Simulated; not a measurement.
Results of a calculation; reference values are marked as such.
Task: Species: Db I. Configuration: [Rn] 5f14 6d3 7s2. Level of theory: scalar-relativistic Kohn-Sham, PBEsol, spin-unpolarised, spherical densities, point nucleus; hard spherical wall at 20 bohr (a radial shooting solver on a logarithmic mesh with Libxc functionals). Some entries of the table are withheld. Estimate them.

orbital  occ.  eigenvalue (eV)  <1/r> (bohr^-1)
1s          2        -162325.9              (1)
2s          2        -32037.17            38.14
2p          6        -24995.59            28.72
3s          2        -8417.589            13.76
3p          6        -6521.878            11.19
3d         10              (2)            10.19
4s          2        -2307.949            6.023
4p          6        -1693.908            5.037
4d         10        -1202.489            4.530
4f         14        -721.7921              (3)
5s          2        -553.6008            2.818
5p          6        -353.7153            2.346
5d         10        -180.9977            1.983
6s          2         -84.4252            1.213
6p          6         -36.8902           0.9185
5f         14         -23.3872            1.464
7s          2          -6.4481           0.4043
6d          3          -2.9343           0.5142
7p          0          -1.1486           0.2402

Result: 
(1) 1s <1/r> (bohr^-1): 161.9
(2) 3d eigenvalue (eV): -5232.166
(3) 4f <1/r> (bohr^-1): 4.186

The run behind this needed 0.24 s of wall time on one thread (processor not recorded).
